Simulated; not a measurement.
Reactions of C₂H₅B, SMILES `BC=C`.

Program: an electronic-structure code. Geometries: PBE0-D4/def2-TZVP. ΔE: electronic, gas phase. CCSD(T)/CBS adds triple-zeta CCSD(T) − MP2 to the extrapolated MP2 energy (def2 sets, frozen cores). This one scheme is used for every species. DFT in def2-TZVPP. def2 core potentials past Kr. For I, In outer-core shells are correlated without core-valence functions, which leaves a few kJ/mol of doubt a bond. One conformer a species, not always the lowest. Close contacts that the SMILES don't draw, and that count in the energies: I···B 2.66 Å in `BB(C)I`.

| reaction | CCSD/CBS(def2) (eV) | ωB97X-V (eV) | PBE0-D4 (eV) | CCSD(T)/CBS(def2) (eV) |
| --- | --- | --- | --- | --- |
| `BC=C` + `CBI` → `BB(C)I` + `C=C` | 0.25 | 0.25 | 0.13 | 0.21 |
| `BC=C` + `C=CCN[SiH3]` → `C=CCN([SiH3])C=C` + BH₃ | 0.63 | 0.56 | 0.57 | 0.60 |
| `BC=C` + `C[SiH2][NH][AlH2]` → `BC[SiH2][NH][AlH2]` + `C=C` | 0.06 | 0.06 | 0.06 | 0.05 |
| `BC=C` + `O[SiH2]F` → `BO[SiH2]F` + `C=C` | -1.13 | -1.12 | -1.07 | -1.12 |
| `BC=C` + `[InH3]` → `C=[CH][InH2]` + BH₃ | 0.41 | 0.48 | 0.54 | 0.41 |
| `BC=C` + `COCO` → `BCOCO` + `C=C` | 0.23 | 0.21 | 0.23 | 0.24 |
| `BC=C` + `N=CF` → `BN=CF` + `C=C` | -0.87 | -0.90 | -0.96 | -0.88 |

Largest T1 diagnostic: 0.015, for `BN=CF`.

Wall-clock times of runs on species here: PBE0-D4/def2-TZVP vibrational analysis (12 runs), 3.5 s to 4.2 min each. They ran on 2 to 4 threads of various AMD EPYC, Arm Neoverse and Intel Xeon processors (where recorded). Some shared hosts; development build.
